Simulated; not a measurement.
Reactions of C2H6BFO2, SMILES `CB(O)OCF`.

Computed with an electronic-structure code on PBE0-D4/def2-TZVP structures; ΔE is electronic, products minus reactants. CCSD(T)/CBS adds triple-zeta CCSD(T) − MP2 to the extrapolated MP2 energy (def2 sets, frozen cores). This one scheme is used for every species. For Br, Ge, Se outer-core shells are correlated without core-valence functions, which leaves a few kJ/mol of doubt a bond. Scalar relativity is left out up to krypton. Each species was taken in one conformer, which may not be the lowest.

(1) Order these by ΔE at CCSD(T)/CBS, lowest first. (Estimate.)
A. `CB(O)OCF` + `C=[Se]` → `CB(O)C=[Se]` + `OCF`
B. `CB(O)OCF` + `OCF` → `FCOCF` + `CB(O)O`
C. `CB(O)OCF` + HBr → `CB(O)Br` + `OCF`
D. `CB(O)OCF` + `N[SiH](N)O` → `CO[SiH](N)N` + `OBOCF`
E. `CB(O)OCF` + `S[SiH2][SeH]` → `CS[SiH2][SeH]` + `OBOCF`
F. `CB(O)OCF` + `NC[SiH](N)F` → `CB(O)CN` + `N[SiH](F)OCF`
G. `CB(O)OCF` + `[NH2][GeH2][OH]` → `[OH][GeH2][NH]CF` + `CB(O)O`

Largest T1 diagnostic: 0.015, for `C=[Se]`.

## Answers

(1) G (-0.23 eV), B (+0.01 eV), F (+0.20 eV), C (+0.36 eV), E (+0.59 eV), A (+0.99 eV), D (+1.10 eV).

Wall-clock times of runs on species here: PBE0-D4/def2-TZVP vibrational analysis (13 runs), 3.5 s to 3.7 min each. They ran on 2 to 4 threads of various AMD EPYC, Arm Neoverse and Intel Xeon processors (where recorded). Some shared hosts; development build.
